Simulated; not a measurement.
Consider the redistribution: `[OH][GaH][SeH]` + `C[Si](F)(F)Cl` → `C[Si](F)(Cl)[SeH]` + `[OH][GaH][F]`.

Program: an electronic-structure code. Geometries: PBE0-D4/def2-TZVP. ΔE: electronic, gas phase. CBS: MP2 limit from def2 TZ/QZ plus the TZ coupled-cluster correction, frozen cores. Functionals use def2-TZVPP. For Ga, Se outer-core shells are correlated without core-valence functions, which leaves a few kJ/mol of doubt a bond. Scalar relativity is left out up to krypton. One conformer a species, not always the lowest.

`[OH][GaH][SeH]`:

```xyz
6

O    -1.583   -0.077   -0.154
Ga   -0.075    0.730    0.348
Se    1.964   -0.334   -0.014
H    -1.463   -0.936   -0.563
H    -0.177    2.125    1.015
H     1.334   -1.508   -0.631
```

`C[Si](F)(F)Cl`:

Z-matrix (Å, degrees):
```
C
Si 1 1.832
H 1 1.091 2 110.4
H 1 1.092 2 110.1 3 120.0
H 1 1.092 2 110.4 3 -120.0
F 2 1.582 1 111.0 3 -179.3
F 2 1.582 1 111.0 3 -61.0
Cl 2 2.029 1 112.6 3 59.9
```

`C[Si](F)(Cl)[SeH]`:

Z-matrix (Å, degrees):
```
C
Si 1 1.844
H 1 1.091 2 110.3
H 1 1.093 2 109.9 3 120.2
H 1 1.093 2 110.3 3 -120.1
F 2 1.593 1 108.0 3 -176.9
Cl 2 2.043 1 111.1 3 -59.4
Se 2 2.260 1 114.8 3 59.8
H 8 1.471 2 91.6 1 55.4
```

`[OH][GaH][F]`:

Cartesian coordinates in Å:
```
O -0.438 0.011 1.230
Ga 0.210 0.103 -0.415
F 1.148 1.558 -0.643
H -0.963 -0.772 1.408
H 0.042 -0.899 -1.580
```

| level | ΔE (kcal/mol) |
| --- | --- |
| BLYP-D4 | 24.3 |
| r2SCAN0 | 27.3 |
| HF/def2-TZVPP | 29.6 |
| HF/def2-QZVPP | 29.4 |

Problem. What does CCSD(T)/CBS give? (An estimate is asked.)

Solution. Computed: +26.4 kcal/mol. The listed levels differ from it by -2.1, 0.9, 3.2, 3.0 kcal/mol.

Largest T1 diagnostic among the species: 0.015.

In def2-TZVPP, CCSD(T) changes the Hartree–Fock value by −3.2 kcal/mol (the triples alone add −0.6 kcal/mol) and MP2 changes it by −4.2 kcal/mol. From r2SCAN to r2SCAN0 (25 % exact exchange), in def2-TZVPP and without D4, ΔE moves by +1.0 kcal/mol. Leaving LDA and LC-ωPBE aside and taking each functional with its dispersion term where it has one, the values, not all of them listed here, spread over 4.7 kcal/mol, from revPBE-D4 to BHLYP-D4. LDA lies +1.4 kcal/mol from PBE without D4.

CCSD(T)/CBS has its own doubt, a few kJ/mol and more with outer-core shells, so smaller differences from it don't rank the levels.

Wall-clock times of runs on species here (5 to 9 atoms): BLYP-D4/def2-TZVPP single point (4 runs), 1.1 to 4.2 s each; PBE-D4/def2-TZVPP single point (4 runs), 1.3 to 4.9 s each; BHLYP-D4/def2-TZVPP single point (4 runs), 1.6 to 8 s each; PBE0-D4/def2-TZVPP single point (4 runs), 1.6 to 7.5 s each; PBE0-D4/def2-TZVP relaxation (4 runs), 12 to 57 s each; PBE0-D4/def2-TZVP vibrational analysis (4 runs), 46 s to 5.4 min each. They ran on 2 to 4 threads of various Arm Neoverse and Intel Xeon processors (where recorded). Some hosts were shared, so the times are rough. The program was a development build.
